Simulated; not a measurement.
A barrier at the coupled-cluster level

Start structure (CH₆FNOSi, singlet), relaxed at PBE0-D4/def2-TZVP:

```xyz
11
angstrom
H -0.8058 -0.8526 -1.8638
Si 0.2891 -0.8550 -0.8737
C -0.0037 0.5536 0.4267
N 0.9219 1.5228 0.4719
O -0.9768 0.5812 1.1816
H -1.8312 -0.6454 0.8868
F -2.1613 -1.4696 0.5048
H 1.5655 -0.4806 -1.5508
H 0.4680 -2.1444 -0.1774
H 1.7194 1.5115 -0.1379
H 0.8149 2.2785 1.1321
```

The step: CH₅NOSi ([NH2][C]([O])[SiH3]) + HF → CH₅NOSi ([NH2][C]([OH])[SiH2]) + HF; bonds formed: H1–F7, O5–H6; bonds broken: H1–Si2, H6–F7. Basis: def2-TZVPP and def2-QZVPP; cores frozen in the correlated methods. Extrapolation: Hartree–Fock as exp(−7.88 √X), correlation as X^−2.97. Energies below are by CCSD(T) at an estimated basis limit (MP2 extrapolated from triple and quadruple zeta, plus CCSD(T) − MP2 in triple zeta).

Problem. What are the electronic barrier and the energy of the step, from the start structure to the end structure? (To be estimated.)

Solution. By the calculation: Barrier 38.04 kcal/mol; step energy 34.96 kcal/mol (uphill); reverse barrier, their difference, 3.07 kcal/mol. Barrier and step energy count from the start structure, the reverse barrier from the end structure.

The saddle point: One imaginary mode of 734i cm⁻¹.
```csv
pair,start (Å),saddle (Å),end (Å)
H1–F7,2.80,1.15,0.98
O5–H6,1.52,1.05,0.99
H1–Si2,1.48,1.80,2.12
H6–F7,0.97,1.40,1.70
```

Zero-point energy (harmonic, PBE0-D4): ZPE is 46.69 kcal/mol at the start and 44.93 kcal/mol at the saddle, so the barrier goes from 38.04 to 36.28 kcal/mol.

The T1 diagnostic stays at or below 0.017.

Labels in which every atom is bracketed show which atoms are joined, not bond orders.

For scale, one of the runs: CCSD(T)/def2-TZVPP, 250 basis functions, launched by `dft run in.yaml --threads 8 --pin off --events-out ev --progress --plain --max-ram 19148MiB`. Hardware: 8 CPU threads of an AMD EPYC 9R45, shared host. Wall time 25 s; peak host memory 5.6 GiB.
